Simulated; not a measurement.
Two isomers of CH7FGeSi: A = `F[SiH2][CH2][GeH3]`, B = `C[SiH2][GeH2][F]`.

Calculated with an electronic-structure code (gas phase, PBE0-D4/def2-TZVP geometries, no zero-point term in ΔE). CCSD(T)/CBS adds triple-zeta CCSD(T) − MP2 to the extrapolated MP2 energy (def2 sets, frozen cores). DFT in def2-TZVPP. B3LYP here is the variant with VWN-RPA as its local correlation; programs differ in this. For Ge outer-core shells are correlated without core-valence functions, which leaves a few kJ/mol of doubt a bond. Scalar relativity is left out up to krypton. Each species was taken in one conformer, which may not be the lowest.

A:

```xyz
11

F    -0.752    1.257   -2.565
Si    0.213    0.730   -1.397
C    -0.784   -0.033   -0.040
Ge    0.301   -0.720    1.446
H     1.135   -0.263   -2.002
H     0.980    1.900   -0.900
H    -1.373   -0.865   -0.436
H    -1.482    0.704    0.368
H    -0.620   -1.338    2.510
H     1.109    0.424    2.082
H     1.274   -1.795    0.935
```

B:

```xyz
11

C     1.4873   -0.0046   -0.8901
Si    0.5428   -0.2785    0.7018
Ge   -1.7844    0.1077    0.3430
F    -1.8854    1.6808   -0.4318
H     1.3153    1.0075   -1.2618
H     1.1660   -0.7095   -1.6596
H     2.5596   -0.1367   -0.7301
H     1.0043    0.6471    1.7711
H     0.6991   -1.6748    1.1976
H    -2.4534   -0.8630   -0.6508
H    -2.6514    0.2241    1.6106
```

Which is lower in electronic energy at CCSD(T)/CBS, and by how much? (Estimate.)

Computed: A, by 66.2 kJ/mol.

Give E(B) − E(A) in kJ/mol with MP2/def2-TZVPP, HF/def2-TZVPP, PBE0-D4, CCSD(T)/def2-SVP, B3LYP-D4, B2PLYP, CCSD/def2-TZVPP. (Estimate.)

Computed: MP2/def2-TZVPP 70.6, HF/def2-TZVPP 63.8, PBE0-D4 49.0, CCSD(T)/def2-SVP 50.1, B3LYP-D4 51.4, B2PLYP 57.9, CCSD/def2-TZVPP 65.2. None reverses the order clearly.

Does the order hold for the free energy at 298.15 K (harmonic terms from PBE0-D4)? (Estimate.)

Computed: Yes: G(B) − G(A) = +70.3 kJ/mol, for one conformer each. Modes under 60 cm⁻¹, often nearly free rotors, make the harmonic entropy too high.

Largest T1 diagnostic: 0.012.

From PBE to PBE0 (25 % exact exchange), in def2-TZVPP and without D4, E(B) − E(A) moves by +8.1 kJ/mol. At CCSD(T), def2-SVP lies −16.1 kJ/mol from the extrapolated value and def2-TZVPP −1.8 kJ/mol.

Wall times of runs on species here (11 atoms): PBE0-D4/def2-TZVPP single point (2 runs), 2.7 to 2.8 s each; B3LYP-D4/def2-TZVPP single point (2 runs), 4.1 to 4.3 s each; CCSD(T)/def2-SVP single point (2 runs), 5.5 to 7.5 s each; PBE0-D4/def2-TZVP relaxation (2 runs), 17 to 41 s each; CCSD(T)/def2-TZVPP single point (2 runs), 1.8 to 2.6 min each; PBE0-D4/def2-TZVP vibrational analysis (2 runs), 2.2 to 2.4 min each. They ran on 4 threads of Arm Neoverse V2 (where recorded). Some hosts were shared, and the program was a development build.
